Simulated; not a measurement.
`CC(C)[O][Sn][OH]` + `BO` → `[OH][Sn][OH]` + `BOC(C)C`  (redistribution)

Computed with an electronic-structure code on PBE0-D4/def2-TZVP structures; ΔE is electronic, products minus reactants. CCSD(T)/CBS adds triple-zeta CCSD(T) − MP2 to the extrapolated MP2 energy (def2 sets, frozen cores). This one scheme is used for every species. DFT in def2-TZVPP. Elements past krypton have def2 core potentials. For Sn outer-core shells are correlated without core-valence functions, which leaves a few kJ/mol of doubt a bond. Each species was taken in one conformer, which may not be the lowest.

| level | ΔE (kJ/mol) |
| --- | --- |
| PBE0-D4 | -15.8 |
| r2SCAN | -19.8 |
| MP2/def2-QZVPP | -15.8 |
| HF/CBS(def2) | -22.8 |

(1) What does CCSD(T)/CBS give? (An estimate is asked.)

Largest T1 diagnostic among the species: 0.018.

Answers

(1) The program gave: -17.0 kJ/mol. The listed levels differ from it by 1.2, -2.8, 1.2, -5.8 kJ/mol.

In def2-TZVPP, CCSD(T) changes the Hartree–Fock value by +5.7 kJ/mol (the triples alone add +1.6 kJ/mol) and MP2 changes it by +6.9 kJ/mol. The D4 term adds +7.6 kJ/mol with B3LYP and +4.5 kJ/mol with PBE0; it sums over pairs of atoms, weighted by their polarisabilities, and B3LYP, whose exchange is more repulsive, gets the larger term.

B3LYP here is the variant with VWN-RPA as its local correlation; programs differ in this.

CCSD(T)/CBS has its own doubt, a few kJ/mol and more with outer-core shells, so smaller differences from it don't rank the levels.

Wall-clock times of runs on species here (5 to 14 atoms): PBE0-D4/def2-TZVPP single point (4 runs), 0.65 to 2.9 s each on 2 to 4 threads, plus one NVIDIA H100 GPU for one of the runs; PBE0-D4/def2-TZVP vibrational analysis (3 runs), 13 s to 2.8 min each on 2 to 4 threads. The processor was AMD EPYC 7R13 (where recorded). Some hosts and some GPUs were shared, and the program was a development build.
